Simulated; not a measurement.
Z-matrix (Å, degrees):
```
C
C 1 1.519
H 1 1.094 2 112.0
H 1 1.094 2 111.2 3 -119.8
H 1 1.093 2 111.6 3 120.5
Sb 2 2.167 1 111.9 3 -58.8
H 2 1.091 1 112.0 3 -179.1
H 2 1.092 1 111.7 3 60.2
S 6 2.429 2 96.5 1 -160.6
H 6 1.714 2 92.3 1 -67.3
H 9 1.342 6 93.8 2 -122.9
```

Charge 0, multiplicity 1. Sb: def2 effective core potential.

Problem. List the PBE/def2-TZVPP orbital energies in eV (the Gaussian-basis code of the program). (Estimate.)

Solution. Computed: Occupied: -2395.57, -269.15, -268.97, -208.51, -154.65, -154.58, -154.41, -149.66, -102.61, -102.52, -102.41, -32.97, -32.92, -32.84, -32.79, -32.74, -18.97, -17.79, -15.39, -13.33, -11.08, -10.38, -9.63, -9.34, -8.63, -8.02, -7.39, -6.15, -5.78. Lowest empty: -1.70, -0.92, -0.25, 0.26, 0.98, 1.62, 1.74, 2.31.
